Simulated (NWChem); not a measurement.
|  | SMILES | formula | geometry optimised at |
|---|---|---|---|
| A | F[SiH2]S[SiH2]F | Si2H4SF2 | PBE0/def2-SVP |
| B | N[Si@@H](O)[SiH2]F | Si2NH6OF | PBE0/def2-SVP |
| C | C#C[Si@@H](F)[SiH3] | C2H5FSi2 | PBE0/def2-SVP |
| D | FC[SiH2]CF | C2H6F2Si | PBE0/def2-SVP |

Problem. Rank by dipole moment, lowest first, as NWChem gives it at PW6B95/6-31G*. Flexible species stand in one conformer each, which need not be the lowest.

Solution. A (0.46 D), D (1.41 D), C (1.78 D), B (2.07 D)
